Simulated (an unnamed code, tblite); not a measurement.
Cost and result up the ladder for MnCl tetrapyrazinoporphyrazine (C₂₄H₈ClMnN₁₆) (50 atoms). Charge 0, multiplicity 5. Geometry: PBE-D4/def2-SVP.

Cartesian coordinates in Å:
```
C -3.948 3.463 3.744
C -4.771 3.487 2.584
N -4.432 2.897 1.430
C -3.246 2.279 1.483
C -2.428 2.255 2.635
N -2.758 2.849 3.789
C -1.230 1.489 2.288
N -0.240 1.264 3.134
C 0.845 0.584 2.812
N 1.154 -0.006 1.598
C 2.393 -0.618 1.689
N 3.043 -1.285 0.752
C 2.571 -1.461 -0.469
N 1.365 -1.020 -0.990
C 1.264 -1.422 -2.312
N 0.273 -1.203 -3.156
C -0.813 -0.522 -2.834
N -1.125 0.061 -1.618
C -2.360 0.680 -1.711
N -3.010 1.346 -0.774
C -2.536 1.527 0.446
N -1.336 1.077 0.970
C -2.876 0.491 -3.068
N -4.022 0.916 -3.614
C -4.164 0.549 -4.895
C -3.190 -0.209 -5.602
N -2.041 -0.625 -5.053
C -1.908 -0.262 -3.771
C 2.477 -2.162 -2.668
N 2.821 -2.730 -3.831
C 4.018 -3.331 -3.790
C 4.840 -3.355 -2.629
N 4.494 -2.778 -1.471
C 3.294 -2.185 -1.516
C 2.919 -0.408 3.039
N 4.078 -0.810 3.577
C 4.224 -0.433 4.855
C 3.249 0.324 5.562
N 2.095 0.730 5.016
C 1.951 0.344 3.742
H -4.286 3.972 4.664
H -5.741 4.014 2.613
H -5.089 0.863 -5.409
H -3.368 -0.476 -6.659
H 4.365 -3.824 -4.715
H 5.818 -3.866 -2.664
H 5.156 -0.734 5.364
H 3.434 0.604 6.614
Mn -0.110 -0.210 0.073
Cl -1.114 -2.132 0.747
```

The unnamed code on 2 threads of AMD EPYC 7R13 on a shared host and a share (18 GiB) of an NVIDIA H100 80GB HBM3; xTB runs through tblite. Times are rough, summed over both states, and most runs start from the orbitals of an earlier one. No level here is sound enough to serve as a yardstick. The other state is a triplet at its own geometry.

The 6-31G sets use Cartesian d functions. The xTB rows come from tblite. B3LYP takes the VWN-RPA correlation. Single mean-field runs in 6-31G, def2-SVP are fitted with def2-universal-jkfit. HOMO above LUMO, or a gap near zero within one spin, warns that the state may not be the lowest or that an electron is smeared out.

Run but left out: HF/6-31G (quintet: ⟨S²⟩ 9.99, where a pure state has 6.00); PBE0-D4/def2-SVP (triplet: ⟨S²⟩ 2.31, where a pure state has 2.00).

xTB has no spin-polarisation term.

```
                           level  functions  wall time
                        GFN1-xTB        194          –
                        GFN2-xTB        186          –
            LDA (SPW92)/def2-SVP        649       21 s
                BLYP-D4/def2-SVP        649       23 s
                  B3LYP-D4/6-31G        418       28 s
   PBE-D4/def2-SVP (with forces)        649       29 s
               B3LYP-D4/def2-SVP        649       30 s
r2SCAN-D4/def2-SVP (with forces)        649       35 s
```

Q: Estimate what each level gives for the triplet − quintet (eV).

A: 
```
                           level  triplet − quintet (eV)                                                                           remarks
                        GFN1-xTB                   -1.04                                                                                 –
                        GFN2-xTB                   -0.86                                                                                 –
            LDA (SPW92)/def2-SVP                    0.15  gap within one spin near zero (triplet), spin-contaminated (⟨S²⟩ 2.12) (triplet)
                BLYP-D4/def2-SVP                    0.30                                                                                 –
                  B3LYP-D4/6-31G                    0.78                                           spin-contaminated (⟨S²⟩ 2.26) (triplet)
   PBE-D4/def2-SVP (with forces)                    0.37                                                                                 –
               B3LYP-D4/def2-SVP                    0.61                                           spin-contaminated (⟨S²⟩ 2.20) (triplet)
r2SCAN-D4/def2-SVP (with forces)                    0.73                                           spin-contaminated (⟨S²⟩ 2.26) (triplet)
```
